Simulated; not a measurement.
**One elementary step**

Start structure (AlH2BrO, closed shell), relaxed at PBE0-D4/def2-TZVP:

| atom | x (Å) | y (Å) | z (Å) |
| --- | --- | --- | --- |
| Al1 | 0.4847 | -0.0782 | 0.0045 |
| Br2 | 0.0620 | -1.5892 | -1.6163 |
| H3 | 1.9418 | 0.1724 | 0.5154 |
| O4 | -0.7869 | 0.7966 | 0.6782 |
| H5 | -1.7016 | 0.6983 | 0.4180 |

The step: AlH₂BrO ([OH][AlH][Br]) → AlHO ([OH][Al]) + HBr; bonds formed: Br2–H3; bonds broken: Al1–Br2, Al1–H3. Program: an electronic-structure code. Basis: def2-TZVPP and def2-QZVPP. Cores are frozen in the correlated methods. Filled d shells of the heavier atoms are correlated. The def2 sets are not built for correlating such inner shells, so the correlated values are less sure here. Extrapolation: Hartree–Fock as exp(−7.88 √X), correlation as X^−2.97. Energies below are by CCSD(T) at an estimated basis limit (MP2 extrapolated from triple and quadruple zeta, plus CCSD(T) − MP2 in triple zeta).

(1) What are the electronic barrier and the energy of the step, from the start structure to the end structure? (Judge from chemistry; the value comes from the calculation.)

T1 diagnostic: at most 0.013. The restricted Hartree–Fock reference is unstable towards an unrestricted one at one or more of these structures.

Results:

(1) By the calculation: Barrier 289.1 kJ/mol; step energy 222.3 kJ/mol (uphill); reverse barrier, their difference, 66.8 kJ/mol. Barrier and step energy count from the start structure, the reverse barrier from the end structure.

The saddle point: One imaginary mode of 840i cm⁻¹.
```json
{"pair": "Br2–H3", "start (Å)": "3.34", "saddle (Å)": "1.82", "end (Å)": "1.45"}
{"pair": "Al1–Br2", "start (Å)": "2.26", "saddle (Å)": "2.76", "end (Å)": "4.02"}
{"pair": "Al1–H3", "start (Å)": "1.56", "saddle (Å)": "1.69", "end (Å)": "2.57"}
```

Zero-point energy (harmonic, PBE0-D4): ZPE is 57.2 kJ/mol at the start and 47.2 kJ/mol at the saddle, so the barrier goes from 289.1 to 279.1 kJ/mol.

First-order rate constant out of the start structure at 898 K by transition-state theory, with harmonic vibrational free energies alone and no tunnelling: ΔA‡ = 273.4 kJ/mol, so k = (kB T/h) exp(−ΔA‡/kB T) ≈ 10^-3 s⁻¹ (an order of magnitude at best: rotation, the number of equivalent paths and anharmonicity are left out).

Labels in which every atom is bracketed show which atoms are joined, not bond orders.

For scale, one of the runs: CCSD(T)/def2-TZVPP, 149 basis functions (an equivalent command: `dft run in.yaml --threads 2`). Hardware: 2 CPU threads, shared host. Wall time 21 s; peak host memory 0.95 GiB.
